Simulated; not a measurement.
Compare A (`Cc1cccc(C)n1`) with its isomer B (`Cc1ccc(N)cc1`).

Computed with an electronic-structure code on PBE0-D4/def2-TZVP structures; ΔE is electronic, products minus reactants. CCSD(T)/CBS is the MP2 limit (def2-TZVPP, def2-QZVPP) plus CCSD(T) − MP2 in def2-TZVPP, frozen cores. Functionals use def2-TZVPP. B3LYP here is the variant with VWN-RPA as its local correlation; programs differ in this. Each species was taken in one conformer, which may not be the lowest.

Task: Which isomer does CCSD(T)/CBS put lower? Give the gap. (An estimate is asked.)

Result: The calculation gave: B, by 6.7 kJ/mol.

Task: Give E(B) − E(A) in kJ/mol with LDA (SPW92), MP2/def2-TZVPP, ωB97M-V, B3LYP, PBE-D4, B2PLYP, HF/def2-TZVPP. (Best estimate.)

Result: the program gave: LDA (SPW92) -19.0, MP2/def2-TZVPP -8.4, ωB97M-V -5.8, B3LYP -6.0, PBE-D4 -10.1, B2PLYP -5.0, HF/def2-TZVPP 3.8. The order is the other way round with HF/def2-TZVPP.

Largest T1 diagnostic: 0.012.

Leaving LDA and LC-ωPBE aside and taking each functional with its dispersion term where it has one, the values, not all of them listed here, spread over 9.0 kJ/mol, from HSE06-D4 to ωB97X-V. LDA lies −9.6 kJ/mol from PBE without D4. In def2-TZVPP, CCSD(T) changes the Hartree–Fock value by −6.2 kJ/mol (the triples alone add +0.8 kJ/mol) and MP2 changes it by −12.2 kJ/mol.

Wall times of runs on species here (17 atoms): B97M-V/def2-TZVPP single point (2 runs), 4.4 to 6.5 s each; LC-wPBE/def2-TZVPP single point (2 runs), 7 to 9.5 s each; wB97X-V/def2-TZVPP single point (2 runs), 13 s each; CCSD(T)/def2-TZVPP single point (2 runs), 23 to 29 s each. They ran on one NVIDIA H100 GPU, with 2 threads of AMD EPYC 7R13. The hosts and some GPUs were shared, and the program was a development build.
